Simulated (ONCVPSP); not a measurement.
# Pseudopotential generation for platinum (Pt): ONCV, BLYP, fully relativistic.

```json
{
 "Element": "platinum (Pt)",
 "Generator": "ONCVPSP 4.0.1",
 "Type": "optimised norm-conserving Vanderbilt (ONCV)",
 "Functional": "BLYP",
 "Relativity": "fully relativistic",
 "Frozen core": "[Xe] 4f14",
 "Valence charge": "10",
 "Reference configuration": "5d8 (charge +2)",
 "Partial waves": "s scattering state at 0.13 Ha: rc 1.25 bohr, ncon 4, nbas 9, qcut 4.1 1/bohr, 3 projectors, debl 3.5 Ha; p scattering state at 0.07 Ha: rc 1.45 bohr, ncon 4, nbas 8, qcut 6.1 1/bohr, 2 projectors, debl 1 Ha; 5d: rc 1.35 bohr, ncon 4, nbas 7, qcut 6.7 1/bohr, 2 projectors, debl 2 Ha",
 "Local potential": "polynomial inside 0.95 bohr (lpopt 5, dvloc0 3 Ha)",
 "Core correction": "Teter function, fcfact 4.5, rcfact 1.45"
}
```

Open shells are filled in proportion to 2j + 1.

All-electron outer shells of the reference configuration (BLYP, scalar-relativistic, ld1.x):

| shell | level (eV) | outermost node (bohr) | outermost maximum (bohr) |
| --- | --- | --- | --- |
| 5d | -25.78 | 0.57 | 1.24 |

(1) Is a potential produced?

## Answers

(1) No. ONCVPSP 4.0.1 stopped with "ERROR pspot: first pseudo wave function has node, program will stop": the optimised pseudo-wave of the first projector has a node, so the radial equation cannot be inverted for a potential. It happened in the s channel.

Cost: the ONCVPSP run behind this lasted 0.53 s of wall time on one thread (processor not recorded).
